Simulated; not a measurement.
Reactions of `C[Se]B(O)O`.

Isolated molecules relaxed with PBE0-D4/def2-TZVP; ΔE leaves out vibrations. CCSD(T)/CBS is the MP2 limit (def2-TZVPP, def2-QZVPP) plus CCSD(T) − MP2 in def2-TZVPP, frozen cores. This one scheme is used for every species. For Ge, Se outer-core shells are correlated without core-valence functions, which leaves a few kJ/mol of doubt a bond. Scalar relativity is left out up to krypton. One conformer a species, not always the lowest.

(1) Order these by ΔE at CCSD(T)/CBS, lowest first. (Best estimate.)
A. `C[Se]B(O)O` + `[OH][GeH3]` → `OB(O)[O][GeH3]` + `C[SeH]`
B. `C[Se]B(O)O` + NH₃ → `NB(O)O` + `C[SeH]`
C. `C[Se]B(O)O` + `[F][AlH2]` → `C[Se][AlH][F]` + `OBO`
D. `C[Se]B(O)O` + `FC(F)F` → `C[Se]C(F)(F)F` + `OBO`
E. `C[Se]B(O)O` + SiH₄ → `C[Se][SiH3]` + `OBO`

Largest T1 diagnostic: 0.013, for `OBO`.

## Answers

(1) A (-0.80 eV), C (-0.70 eV), B (-0.31 eV), E (-0.07 eV), D (+1.09 eV).

Wall-clock times of runs on species here: PBE0-D4/def2-TZVP vibrational analysis (11 runs), 3 s to 4 min each. They ran on 2 to 4 threads of various AMD EPYC, Arm Neoverse and Intel Xeon processors (where recorded). Some shared hosts; development build.
